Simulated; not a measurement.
Numerical settings for the nobelium ion No51+, [Kr] 4d10 4f5. Method: scalar-relativistic Kohn-Sham, PBE, spin-polarised, spherical densities, point nucleus; open shells are filled with parallel spins first (spin-orbit coupling, left out, can overturn this in heavy ions); computed with a radial shooting solver on a logarithmic mesh with Libxc functionals. The defaults (mesh step 0.008 in ln r, mesh end at 40 bohr or more with all orbitals vanishing there, Anderson mixing 0.5 over 9 steps, residual threshold near 1e-9 with the energy settled to 1e-9 hartree or 1e-11 of itself, here a cap of 72 iterations) give E = -34845.728 hartree and 4f at -2797.8 eV in 14 iterations. Run on one thread of a shared host, so times are rough (Arm Neoverse N1): 0.31 s of CPU time, 0.31 s wall, 14 iterations on 2476 mesh points. Changes against that run (0 stands for a change within the tolerance of the run):

mesh step in ln r 0.12: iterations 4; converged no; E (mhartree) diverged; CPU (s) 0.02
mesh step in ln r 0.2: iterations 2; converged no; E (mhartree) diverged; CPU (s) 0.03
mesh step in ln r 0.08: iterations 4; converged no; E (mhartree) diverged; CPU (s) 0.02
mesh end (bohr) 1: iterations 14; converged yes; E (mhartree) +2.53; e(4f) (meV) +19.9; CPU (s) 0.28
mesh end (bohr) 2: iterations 14; converged yes; E (mhartree) 0; e(4f) (meV) 0; CPU (s) 0.3
residual threshold 1e-13: iterations 19; converged yes; E (mhartree) 0; e(4f) (meV) 0; CPU (s) 0.35
residual threshold 0.01: iterations 11; converged yes; E (mhartree) 0; e(4f) (meV) +0.0643; CPU (s) 0.27
mixing 0.05: iterations 18; converged yes; E (mhartree) 0; e(4f) (meV) 0; CPU (s) 0.37
linear mixing, mixing 0.5: iterations 32; converged yes; E (mhartree) 0; e(4f) (meV) 0; CPU (s) 0.61
linear mixing, mixing 1: iterations 20; converged yes; E (mhartree) 0; e(4f) (meV) 0; CPU (s) 0.41
mixing history 3: iterations 17; converged yes; E (mhartree) 0; e(4f) (meV) 0; CPU (s) 0.35
iteration cap 8: iterations 8; converged no; E (mhartree) +0.0322; e(4f) (meV) +8.2; CPU (s) 0.19

Settings that end as converged yet miss the energy by more than 1 mhartree: mesh end (bohr) 1 (+0.00253 hartree). A mesh that ends early acts as a hard wall.
